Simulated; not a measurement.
All-electron atom: the krypton ion Kr31+ in [He] 2s2 2p1. All-electron calculation, scalar-relativistic Kohn-Sham, PBE, spin-unpolarised, spherical densities, point nucleus. Program: a radial shooting solver on a logarithmic mesh with Libxc functionals.

Normalised radial functions P(r) = r R(r), r in bohr:

```
   r/bohr * 2s, o 2p (the largest magnitude, 2.56, reaches the edge; | marks zero, & curves that meet)
 0.004009                             o     *
 0.004413                             o     *
 0.004858                             o      *
 0.005348                             o      *
 0.005886                             |o      *
 0.006428                             |o      *
 0.007075                             |o       *
 0.007788                             |o       *
 0.008573                             |o        *
 0.009437                             |o         *
  0.01039                             |o         *
  0.01143                             | o         *
  0.01259                             | o         *
  0.01385                             | o          *
  0.01525                             |  o         *
  0.01679                             |  o          *
  0.01848                             |   o         *
  0.02034                             |    o        *
  0.02239                             |    o        *
  0.02465                             |     o       *
  0.02713                             |      o     *
  0.02986                             |       o   *
  0.03287                             |        o *
  0.03618                             |         *o
  0.03983                             |       *   o
  0.04384                             |     *       o
  0.04826                             |   *          o
  0.05312                             |*               o
  0.05848                           * |                  o
  0.06437                        *    |                   o
  0.07085                    *        |                     o
  0.07799                 *           |                       o
  0.08585             *               |                        o
   0.0945          *                  |                         o
    0.104       *                     |                          o
   0.1145     *                       |                          o
    0.126   *                         |                          o
   0.1376  *                          |                         o
   0.1515  *                          |                        o
   0.1668   *                         |                      o
   0.1836    *                        |                    o
   0.2021      *                      |                  o
   0.2224         *                   |               o
   0.2448            *                |             o
   0.2695               *             |          o
   0.2967                  *          |       o
   0.3266                     *       |     o
   0.3595                       *     |   o
   0.3957                         *   |  o
   0.4356                           * | o
   0.4794                            *|o
   0.5278                            *|o
   0.5809                             &
```

2s: eigenvalue -3773.2 eV, 1 radial node at r = 0.0548 bohr, <r> = 0.172 bohr, 90 % of the charge inside 0.262 bohr. 2p: eigenvalue -3631.7 eV, 0 radial nodes, <r> = 0.147 bohr, 90 % of the charge inside 0.237 bohr.

Run time: the calculation behind this took 0.04 s (wall time) on one thread (processor not recorded).
